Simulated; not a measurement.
The numbers below are computed, except where a source is named.
As XIV, configuration [Ar] 3d2. Code: a radial shooting solver on a logarithmic mesh with Libxc functionals. Model: scalar-relativistic Kohn-Sham, RPBE, spin-polarised, spherical densities, finite nucleus; open shells are filled with parallel spins first; Fermi nuclear charge, rms radius 4.0968 fm.

Local quantities along the radius. ELF = 1/(1 + alpha^2) is the electron localisation function; alpha = (tau - tau_W)/tau_unif compares the Pauli kinetic energy density with that of the uniform gas (summed over spins). tau is taken from the large components.

| r (bohr) | ELF | alpha |
|---|---|---|
| 0.002982 | 1.000 | 0.02028 |
| 0.003731 | 1.000 | 0.02134 |
| 0.004668 | 0.999 | 0.02294 |
| 0.005839 | 0.999 | 0.02530 |
| 0.007306 | 0.999 | 0.02876 |
| 0.009213 | 0.999 | 0.03413 |
| 0.01153 | 0.998 | 0.04215 |
| 0.01442 | 0.997 | 0.05497 |
| 0.01804 | 0.994 | 0.07661 |
| 0.02257 | 0.987 | 0.1156 |
| 0.02824 | 0.965 | 0.1908 |
| 0.03533 | 0.894 | 0.3444 |
| 0.0442 | 0.700 | 0.6553 |
| 0.05529 | 0.425 | 1.164 |
| 0.06917 | 0.300 | 1.529 |
| 0.08654 | 0.386 | 1.261 |
| 0.1083 | 0.620 | 0.7826 |
| 0.1355 | 0.787 | 0.5205 |
| 0.1695 | 0.813 | 0.4797 |
| 0.212 | 0.634 | 0.7595 |
| 0.2652 | 0.241 | 1.777 |
| 0.3345 | 0.222 | 1.872 |
| 0.4185 | 0.619 | 0.7841 |
| 0.5236 | 0.829 | 0.4545 |
| 0.655 | 0.825 | 0.4604 |
| 0.8195 | 0.659 | 0.7194 |
| 1.025 | 0.261 | 1.685 |
| 1.283 | 0.026 | 6.155 |
| 1.605 | 0.001 | 38.13 |

On this mesh the ELF has minima near r = 0.069, 0.30 bohr, which separate the shells, and maxima near 0.15 (0.82), 0.59 (0.84).

Self-consistent cycle (total energy in hartree, residual of the potential): 1: -2171.183725, 2e+01; 2: -2178.794345, 1e+01; 3: -2184.114840, 3e-01; 4: -2184.126233, 2e-01; 5: -2184.125521, 7e-03; 6: -2184.125521, 2e-03; 7: -2184.125520, 5e-05; 8: -2184.125520, 2e-05; 9: -2184.125520, 9e-06; 10: -2184.125520, 4e-07; 11: -2184.125520, 1e-07; 12: -2184.125520, 3e-08; 13: -2184.125520, 1e-08; 14: -2184.125520, 5e-09.

Timing: the run behind this took 0.17 s of wall time on one thread of Arm Neoverse N1. The host was shared with other jobs, which can slow a run.
